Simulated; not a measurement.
**Reading a saddle point**

A first-order saddle point of C3H10Si, closed shell, PBE0-D4/def2-TZVP, with one imaginary mode of 1537i cm⁻¹:

Si1  (-0.519, 0.543, 0.030)
C2  (1.633, 0.081, 0.157)
C3  (-0.694, 0.459, -1.705)
H4  (0.802, 0.163, -0.906)
H5  (-0.403, 1.847, 0.738)
C6  (-1.113, -0.834, 1.126)
H7  (2.425, 0.638, -0.351)
H8  (1.571, 0.488, 1.173)
H9  (1.881, -0.980, 0.208)
H10  (-1.167, -0.401, -2.170)
H11  (-0.649, 1.352, -2.319)
H12  (-0.604, -0.862, 2.090)
H13  (-0.980, -1.796, 0.625)
H14  (-2.184, -0.697, 1.305)
(Å)

Basis: def2-TZVPP and def2-QZVPP; cores frozen in the correlated methods. Extrapolation: Hartree–Fock as exp(−7.88 √X), correlation as X^−2.97.

**Question.** Which contacts change along the imaginary mode, and what lies on either side? (Judge from chemistry; the calculation decides.)

**Answer.** Computed: The step is C₃H₁₀Si (C[SiH](C)C) → C₂H₆Si (C=[SiH]C) + CH₄, with the molecules in contact on both sides. Shortening one way: C2–H4; lengthening the same way: Si1–C2, C3–H4.
```csv
pair,one side (Å),saddle (Å),other side (Å)
C2–H4,3.30,1.35,1.09
Si1–C2,1.87,2.21,3.82
C3–H4,1.09,1.72,3.63
```

**Question.** Which side is lower, and how far does the saddle lie above each? (To be estimated.)

**Answer.** The calculation gives: The side with Si1–C2, C3–H4 short is lower by 2.195 eV; the saddle lies 4.119 eV above it and 1.924 eV above the other (CCSD(T) at an estimated basis limit (MP2 extrapolated from triple and quadruple zeta, plus CCSD(T) − MP2 in triple zeta); electronic energies).

The T1 diagnostic stays at or below 0.012. The restricted Hartree–Fock reference is unstable towards an unrestricted one at one or more of these structures.

For scale, one of the runs: CCSD(T)/def2-TZVPP, 275 basis functions, launched by `dft run in.yaml --threads 4 --pin off --events-out ev --progress --plain --max-ram 9574MiB`. Hardware: 4 CPU threads of an Arm Neoverse V1, shared host. Wall time 2.7 min; peak host memory 7.4 GiB.
